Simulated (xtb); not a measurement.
xtb input:

```bash
xtb mol.xyz --gfn 2 --sp --chrg 0 --uhf 1
```
mol.xyz:
```
1

Tm     0.00000000     0.00000000     0.00000000
```

Q: Which total energy does the run end on?

A: -0.83197 Eh (GFN2-xTB).
